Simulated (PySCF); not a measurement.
SMILES CC(C)(C)C[Si](F)(F)F, singlet (GFN2-xTB optimised geometry):

```
20

C      2.228     0.141     1.065
C      0.731    -0.017     1.345
C      0.519    -1.217     2.270
C      0.205     1.252     2.016
C      0.008    -0.249     0.000
Si    -1.870    -0.249     0.000
F     -2.622    -0.989     1.189
F     -2.535     1.195     0.000
F     -2.467    -0.947    -1.299
H      2.775     0.275     1.995
H      2.414     1.008     0.434
H      2.622    -0.740     0.563
H     -0.534    -1.352     2.500
H      0.890    -2.129     1.807
H      1.055    -1.068     3.204
H      0.769     1.462     2.921
H     -0.843     1.140     2.287
H      0.297     2.106     1.349
H      0.336     0.527    -0.698
H      0.362    -1.195    -0.419
```

Method: PBE/def2-SVP run with PySCF.

**Question.** What are the frontier orbital energies and the dipole moment?

**Answer.** HOMO-2 -8.18 eV, HOMO-1 -8.10 eV, HOMO -7.79 eV, LUMO 0.02 eV, LUMO+1 1.00 eV; dipole moment 3.08 D.

On the same geometry PBE0/def2-SVP (PySCF) gives HOMO-2 -9.63 eV, HOMO-1 -9.54 eV, HOMO -9.24 eV, LUMO 0.87 eV, LUMO+1 1.93 eV; dipole moment 3.32 D.

Meta-Löwdin charges at PBE/def2-SVP: C1 -0.30, C2 0.09, C3 -0.31, C4 -0.31, C5 -0.45, Si6 1.45, F7 -0.43, F8 -0.44, F9 -0.44, H10 0.10, H11 0.10, H12 0.10, H13 0.10, H14 0.10, H15 0.10, H16 0.10, H17 0.10, H18 0.10, H19 0.12, H20 0.12.
